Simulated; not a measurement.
C4H10Si can be A, `C1CC[SiH2]C1`, or B, `C[Si]C(C)C`.

Calculated with an electronic-structure code (gas phase, PBE0-D4/def2-TZVP geometries, no zero-point term in ΔE). CCSD(T)/CBS is the MP2 limit (def2-TZVPP, def2-QZVPP) plus CCSD(T) − MP2 in def2-TZVPP, frozen cores. Functionals use def2-TZVPP. Each species was taken in one conformer, which may not be the lowest.

Which is lower in electronic energy at CCSD(T)/CBS, and by how much? (Best estimate.)

Computed: A, by 37.4 kcal/mol.

Give E(B) − E(A) in kcal/mol with PBE0-D4, B2PLYP, PBE-D4, CCSD(T)/def2-TZVPP, ωB97M-V, r2SCAN-D4, CCSD/def2-TZVPP. (Best estimate.)

The program gave: PBE0-D4 39.3, B2PLYP 37.0, PBE-D4 36.2, CCSD(T)/def2-TZVPP 36.9, ωB97M-V 36.5, r2SCAN-D4 39.7, CCSD/def2-TZVPP 37.0. None reverses the order clearly.

Largest T1 diagnostic: 0.011.

From PBE to PBE0 (25 % exact exchange), in def2-TZVPP and without D4, E(B) − E(A) moves by +3.1 kcal/mol.

Wall times of runs on species here: CCSD(T)/def2-TZVPP single point (2 runs), 8.1 to 18 min each. They ran on 4 threads of Arm Neoverse V1 or Intel Xeon Platinum 8488C. Shared hosts; development build.
